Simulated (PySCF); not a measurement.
**Orbital picture of AtF**

PBE0 at R = 2.051 Å; basis At cc-pVDZ-PP with ECP60, F cc-pVDZ; scalar-relativistic core potentials; PySCF 2.14. State: ¹Σ⁺ (singlet), closed shell. Only the outer orbitals are listed, counted within each symmetry, core potentials removing the inner ones.

| orbital | occ. | ε (eV) | on At (%) | main shells (%) |
| --- | --- | --- | --- | --- |
| 5σ | 2 | -31.75 | 6 | 93 F s |
| 6σ | 2 | -21.64 | 94 | 93 At s |
| 7σ | 2 | -12.22 | 28 | 70 F p, 25 At p |
| 3π | 2 | -11.21 | 12 | 88 F p, 11 At p |
| 3π | 2 | -11.21 | 12 | 88 F p, 11 At p |
| 4π | 2 | -7.64 | 89 | 89 At p, 11 F p |
| 4π | 2 | -7.64 | 89 | 89 At p, 11 F p |
| 8σ | 0 | -3.62 | 79 | 73 At p, 22 F p |
| 9σ | 0 | 7.57 | 101 | 94 At s |
| 10σ | 0 | 9.58 | 98 | 95 At p |

**Question.** Which are the highest filled and the lowest empty level, where do they sit, and how wide is the gap?

**Answer.** Highest filled 4π at -7.64 eV (in %: 89 At p, 11 F p); lowest empty 8σ at -3.62 eV (in %: 73 At p, 22 F p); the gap at PBE0 is 4.02 eV.

| Quantity | Value |
| --- | --- |
| bond order (Mayer) | 0.88 |
| ⟨S²⟩ | 0.000 |
| charge on At (Mulliken, basis-dependent) | 0.40 |
| charge on At (Löwdin, basis-dependent) | 0.41 |
| dipole moment (positive dipole means At(−)F(+)) | -2.84 D |
| polarisability along the bond | 31.7 bohr³ |
| polarisability across the bond | 19.8 bohr³ |

Shares are Mulliken populations and can fall outside 0 to 100 %.

Spin–orbit coupling is left out, which matters for elements this heavy, above all for dissociation energies.
